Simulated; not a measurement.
Input (wB97X-V/def2-TZVPD):

Input:
```yaml
crystal:
  periodic: [false, false, false]
  atoms:
    - {symbol: In, position_ang: [0.20099291, 0.09424525, 0.34696298]}
    - {symbol: O, position_ang: [0.76554669, 0.25239686, -1.69724385]}
    - {symbol: H, position_ang: [-0.00728376, -0.07963176, -2.17159121]}
    - {symbol: O, position_ang: [-1.71788303, -0.70887872, -0.22809625]}
    - {symbol: H, position_ang: [-2.22267804, -0.88653031, 0.57312617]}
basis:
  gaussian:
    orbitals: def2-TZVPD
hamiltonian:
  xc: {name: wB97X-V}
total_charge: -1
output: {forces: true}
```

Output:

```
Functional definition: wB97X-V
integrals: 0.09 GiB planned
963 factors; their error is unknown
integrals: 0.12 GiB planned
307 factors; integrals over basis functions are off by at most 2.7e-5 eV
mean field: 0.81 GiB planned
mean field evaluation 1: about -9300.7659 eV, gradient 3.2e1 eV
mean field evaluation 2: about -9299.7005 eV, gradient 4.5e1 eV
mean field evaluation 4: about -9302.8803 eV, gradient 1.1e0 eV
mean field evaluation 8: about -9302.9172 eV, gradient 2.9e-1 eV
mean field evaluation 16: about -9302.9173 eV, gradient 1.7e-4 eV
mean field -9302.91731383 eV, -341.8759055394 hartree, gradient 4.6e-5 eV, S^2 0.000000; 0 other end points of the search recorded, 0 dependent functions left out
the calculation of the forces begins
reference -9302.91731137 eV, -341.8759054489 hartree; 20, 20 occupied and 134, 134 virtual orbitals, 963 factors
Total energy: -9302.91731137 eV, -341.8759054489 hartree
Atom 0 at     0.200993     0.094245     0.346963 Å, force    -0.147419    -0.073472    -0.377638 eV/Å
Atom 1 at     0.765547     0.252397    -1.697244 Å, force    -0.149336    -0.050582     0.292927 eV/Å
Atom 2 at    -0.007284    -0.079632    -2.171591 Å, force     0.051786     0.021101    -0.000733 eV/Å
Atom 3 at    -1.717883    -0.708879    -0.228096 Å, force     0.237737     0.102675     0.161121 eV/Å
Atom 4 at    -2.222678    -0.886530     0.573126 Å, force     0.007232     0.000279    -0.075676 eV/Å
Dipole moment:    -0.053373    -0.002783     0.537972 e Å
```
